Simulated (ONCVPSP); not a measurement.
## Pseudopotential generation for Hf (Z = 72): ONCV, revPBE, scalar-relativistic.

ONCVPSP 4.0.1 input, shortened (lines: element, Z, core and valence counts, functional; n l f; lmax; l rc ep ncon nbas qcut; lloc lpopt rc5 dvloc0; l nproj debl; icmod fcfact rcfact), revPBE, scalar-relativistic:

```
  Hf 72.00   12    2  -102130      upf
    1    0    2.00
    2    0    2.00
    2    1    6.00
    3    0    2.00
    3    1    6.00
    3    2   10.00
    4    0    2.00
    4    1    6.00
    4    2   10.00
    4    3   14.00
    5    0    2.00
    5    1    6.00
    5    2    2.50
    6    0    1.50
    2
    0    2.15    0.00    3    8    2.60
    1    2.30    0.02    5    9    3.70
    2    2.20    0.00    3    6    5.20
    4    5    1.80    4.00
    0    2    1.50
    1    2    2.40
    2    1    2.70
    3    1.75    1.55
```

All-electron outer shells of the reference configuration (revPBE, scalar-relativistic, ld1.x):

```tsv
shell	level (eV)	outermost node (bohr)	outermost maximum (bohr)
4f	-16.07	–	0.45
6s	-4.85	1.37	2.93
5d	-2.25	0.67	1.71
```

**Question.** Is a potential produced?

**Answer.** No. ONCVPSP 4.0.1 stopped with "optimize: ERROR ps0norm > uunorm, code will stop": the continuity conditions at rc already need more norm inside rc than the all-electron wave has, so norm conservation cannot be met. It happened in the p channel.

Cost: the ONCVPSP run behind this lasted 1.3 s of wall time on one thread (processor not recorded).
